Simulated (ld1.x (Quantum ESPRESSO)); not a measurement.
# Configuration tests for At (TM)

astatine, norm-conserving Troullier–Martins (Kleinman–Bylander form), made with ld1.x (Quantum ESPRESSO) 7.5 (LDA (PZ), fully relativistic). Core [Xe] 4f14 5d10, reference 6s2 6p5. Waves: 6p (bound): rc 2.48 bohr; 6s (bound): rc 2.34 bohr. Local part: the s channel. Core correction: Bessel-smoothed model core inside 1.10 bohr.

Open shells are filled in proportion to 2j + 1 (rel_dist='average').

Energies are relative to the spin-unpolarised reference configuration 6s2 6p5; without spin polarisation the order of configurations can differ from experiment.

| valence configuration | charge | ΔE all-electron (eV) | error AE − PS (meV) |
| --- | --- | --- | --- |
| 6s2 6p4 | +1 | 10.915 | -1.4 |
| 6s2 6p2 | +3 | 58.342 | -67 |
| 6s2 6p5.3 | -0.3 | -1.799 | 0.0 |
| 6s2 6p4.5 | +0.5 | 4.476 | -0.1 |
| 6s1 6p5 | +1 | 24.183 | -45 |

Question: What are ΔE and the potential's error for 6s2 6p3?

Answer: ΔE = 30.116 eV all-electron; the error (AE − PS) is -15 meV.

Question: What are ΔE and the potential's error for 6s2 6p1?

Answer: ΔE = 96.175 eV all-electron; the error (AE − PS) is -203 meV.

Levels in the configuration 6s2 6p4.5:

| level | all-electron (eV) | pseudo (eV) |
| --- | --- | --- |
| 6s j=1/2 | -23.648 | -23.652 |
| 6p j=1/2 | -13.019 | -13.021 |
| 6p j=3/2 | -9.802 | -9.802 |

Time and hardware: the calculation behind this took 2 s of wall time on one thread (processor not recorded).
